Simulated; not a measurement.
Reaction (redistribution): `O[SiH](O)S` + `CN([SiH3])[SiH2]O` → `CN([SiH3])[SiH](O)O` + `O[SiH2]S`

Isolated molecules relaxed with PBE0-D4/def2-TZVP; ΔE leaves out vibrations. CCSD(T)/CBS adds triple-zeta CCSD(T) − MP2 to the extrapolated MP2 energy (def2 sets, frozen cores). DFT in def2-TZVPP. B3LYP here is the variant with VWN-RPA as its local correlation; programs differ in this. Each species was taken in one conformer, which may not be the lowest.

`O[SiH](O)S`:

Cartesian coordinates in Å:
```
O -0.364 0.836 1.157
Si -0.040 0.374 -0.384
O -1.380 -0.379 -0.922
S 1.747 -0.796 -0.434
H 0.392 1.043 1.709
H 0.230 1.490 -1.311
H -1.896 -0.877 -0.285
H 1.311 -1.690 0.471
```

`CN([SiH3])[SiH2]O`:

Cartesian coordinates in Å:
```
C 0.667 0.306 1.385
N 0.159 -0.210 0.117
Si 1.352 -0.733 -1.022
Si -1.519 -0.084 -0.235
O -2.015 1.346 -0.886
H -0.141 0.387 2.118
H 1.126 1.296 1.278
H 1.420 -0.366 1.809
H 2.188 -1.808 -0.418
H 0.658 -1.235 -2.233
H 2.273 0.377 -1.400
H -1.856 -1.089 -1.264
H -2.227 -0.293 1.058
H -2.085 2.107 -0.308
```

`CN([SiH3])[SiH](O)O`:

```xyz
15

C    -0.206    1.715    0.269
N     0.139    0.293    0.187
Si    1.811   -0.081   -0.005
Si   -1.198   -0.788    0.098
O    -2.128   -0.600   -1.232
O    -0.647   -2.330    0.093
H     0.488    2.248    0.925
H    -1.210    1.843    0.686
H    -0.194    2.203   -0.712
H     2.323    0.170   -1.383
H     2.599    0.773    0.926
H     2.042   -1.513    0.320
H    -2.118   -0.477    1.213
H    -1.770   -0.894   -2.072
H     0.068   -2.562    0.687
```

`O[SiH2]S`:

```xyz
7

O     0.215    0.686   -1.320
Si   -0.520   -0.114   -0.089
S     0.672   -0.238    1.676
H     0.580    1.551   -1.124
H    -1.747    0.574    0.387
H    -0.819   -1.451   -0.641
H     1.619   -1.007    1.111
```

| level | ΔE (kJ/mol) | difference from CCSD(T)/CBS |
| --- | --- | --- |
| PBE-D4 | -7.4 | 0.7 |
| PBE0-D4 | -8.3 | -0.2 |
| B3LYP-D4 | -8.0 | 0.1 |
| ωB97X-V | -8.2 | -0.1 |
| ωB97M-V | -8.5 | -0.4 |
| B2PLYP | -7.3 | 0.8 |
| PBE | -6.6 | 1.5 |
| PBE0 | -7.6 | 0.5 |
| HF/def2-TZVPP | -8.2 | -0.1 |
| SCS-MP2/def2-TZVPP | -7.6 | 0.5 |
| HF/def2-QZVPP | -8.1 | 0.0 |
| MP2/def2-QZVPP | -7.4 | 0.7 |
| SCS-MP2/def2-QZVPP | -7.2 | 0.9 |
| HF/CBS(def2) | -8.1 | 0.0 |
| MP2/CBS(def2) | -7.2 | 0.9 |
| CCSD/CBS(def2) | -8.1 | 0.0 |
| CCSD(T)/CBS | -8.1 | 0 |

Largest T1 diagnostic among the species: 0.011.

CCSD(T)/CBS has its own doubt, a few kJ/mol and more with outer-core shells, so smaller differences from it don't rank the levels.

Wall times of runs on species here (7 to 15 atoms): PBE-D4/def2-TZVPP single point (4 runs), 2.8 to 7 s each on 2 threads, plus one NVIDIA H100 GPU for 2 of the runs; B3LYP-D4/def2-TZVPP single point (4 runs), 3.2 to 10 s each on 2 threads, plus one NVIDIA H100 GPU for 2 of the runs; B97M-V/def2-TZVPP single point (2 runs), 11 to 12 s each on 2 threads; wB97M-V/def2-TZVPP single point (4 runs), 4.7 to 17 s each on 2 threads, plus one NVIDIA H100 GPU for 2 of the runs; CCSD(T)/def2-TZVPP single point (4 runs), 7 to 77 s each on 2 threads, plus one NVIDIA H100 GPU for 2 of the runs; PBE0-D4/def2-TZVP vibrational analysis (2 runs), 1.8 to 1.9 min each on 2 threads. They ran on various AMD EPYC and Arm Neoverse processors. The hosts and some GPUs were shared with other jobs. The program was a development build.
